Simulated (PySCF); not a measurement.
# Which proton of 4-fluorophenol is most acidic?

Parent: 4-fluorophenol, `Oc1ccc(F)cc1` (C6H5FO). Coordinates in Å; atoms count from 1 in this order:
```
O    -1.8635   -1.2847   -1.0940
C    -0.8610   -0.5934   -0.5008
C     0.1629    0.0230   -1.2250
C     1.1714    0.7234   -0.5641
C     1.1434    0.7994    0.8206
F     2.1116    1.4712    1.4602
C     0.1334    0.1935    1.5587
C    -0.8704   -0.5042    0.8947
H    -1.7513   -1.2779   -2.0495
H     0.1770   -0.0421   -2.3170
H     1.9767    1.2093   -1.1176
H     0.1395    0.2719    2.6474
H    -1.6754   -0.9895    1.4493
```

Computed at ωB97X-D3(BJ)/ma-def2-TZVP // PBE0-D3(BJ)/ma-def2-SVP with PySCF (density fitting, grid level 2). The prefix ma- adds one diffuse s and one diffuse p function on all atoms but H. ωB97X-D3(BJ) is ωB97X-V with D3(BJ) in place of VV10. Thermal corrections: GFN2-xTB frequencies, unscaled, ideal gas at 298.15 K and 1 bar, quasi-RRHO entropy. These were taken at the GFN2-xTB minima.

```tsv
site	product	ΔH(acid) / eV	ΔG(acid) / eV	gas share	above best in acetone / eV	above best in DMSO / eV
O1 (phenolic oxygen)	[O-]c1ccc(F)cc1	15.14	14.83	> 99.9 %	0.000	0.000
C3 (aromatic carbon)	Oc1[c-]cc(F)cc1	16.68	16.33	< 0.1 %	1.556	1.557
C4 (aromatic carbon)	Oc1c[c-]c(F)cc1	16.85	16.51	< 0.1 %	1.507	1.496
```

ΔH and ΔG refer to AH → A⁻ + H⁺ in the gas phase. Shares are Boltzmann weights among the listed products; an error of 10 kJ/mol changes a ratio about 56-fold. Sites whose products fell apart, merged with another or lost in a GFN2-xTB screen aren't listed. Values in solvent are IEF-PCM free energies relative to the most favourable product.

Of the listed sites O1 (phenolic oxygen) is favoured in the gas phase, 1.51 eV ahead of C3 in free energy.

In acetone the product from O1 is solvated 2.12 eV more strongly than the parent (electrostatics only).

In DMSO the product from O1 is solvated 2.18 eV more strongly than the parent (electrostatics only).

Measured values (NIST Chemistry WebBook, evaluated or the median of agreeing entries): deprotonation enthalpy (ΔH) 1453 kJ/mol (computed 1461, difference 8); gas-phase acidity (ΔG) 1424 kJ/mol (computed 1431, difference 7). These are compared with the most favourable site that keeps the skeleton.

Differences come from unrounded values, so a last digit can differ from that of the printed terms.

Cost: the PySCF run behind this (13 atoms in its input) needed 11 min on one thread of Arm Neoverse V1, with a peak memory of 1.6 GiB. The host was shared with other jobs.
